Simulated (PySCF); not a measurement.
Computed properties of C3H9FSi, SMILES CC[Si@H](C)F

C3H9FSi, SMILES C([Si@H](C)F)C. The structure is a stationary point at PBE0-D3(BJ)/def2-SVP. The structure was generated by enumeration; whether it is a known compound was not checked. The values are those of a single conformer. All values are computed for the isolated molecule unless a solvent is named; none is compared with measurement here.

**Structure.** All 36 harmonic modes at PBE0-D3(BJ)/def2-SVP (PySCF) are real, so it is a minimum. With heavy atoms numbered as in [CH3:1][CH2:2][Si@H:3]([CH3:4])[F:5], the shortest bond between them is C1–C2 at 1.527 Å and the longest C2–Si3 at 1.871 Å.

**Vibrations.** The strongest infrared lines (harmonic, unscaled, degenerate partners summed) lie at 889 cm⁻¹ (168 km/mol, H 66 %, Si 17 %, C 11 %), 917 cm⁻¹ (153 km/mol, H 45 %, Si 31 %, F 19 %), 2229 cm⁻¹ (146 km/mol, H 97 %). The softest mode is at 63 cm⁻¹ and the zero-point energy is 71.5 kcal/mol.

**Electronic structure.** PBE0/def2-TZVP (PySCF) places the frontier levels at -8.35 and 0.76 eV, a gap of 9.11 eV, and gives a dipole moment of 1.97 D and a mean polarisability of 61.0 bohr³. PBE/def2-TZVP (PySCF) at the same geometry gives -7.01 and -0.10 eV, so its gap is 2.20 eV narrower. An orbital gap is neither the optical nor the fundamental gap.

**Excitations.** TDDFT-ωB97X/def2-SVPD (PySCF) has S1 at 8.16 eV (152 nm, f = 0.002, dark); the most intense of the 10 singlets computed lies at 9.97 eV (f = 0.11). T1 (TDA) is at 7.83 eV. TDDFT-PBE/def2-SVPD (PySCF) puts S1 at 6.94 eV. No vertical singlet excitation falls in the visible range (under 3.1 eV).

**NMR.** GIAO shifts at KT2/pcSseg-1 (PySCF) (non-relativistic, atoms alike by connectivity averaged): ¹³C from -0.6 to 13.3 ppm against TMS; ¹H from 0.5 to 5.5 ppm against TMS; ²⁹Si at 32.2 ppm against TMS; ¹⁹F at -232.5 ppm against CFCl3.

**Solvation.** SMD-ωB97X/6-31G* (PySCF) gives 1.0 kcal/mol in water, -2.5 kcal/mol in toluene, -2.7 kcal/mol in tetrahydrofuran (1 M in both phases, gas-phase geometry).
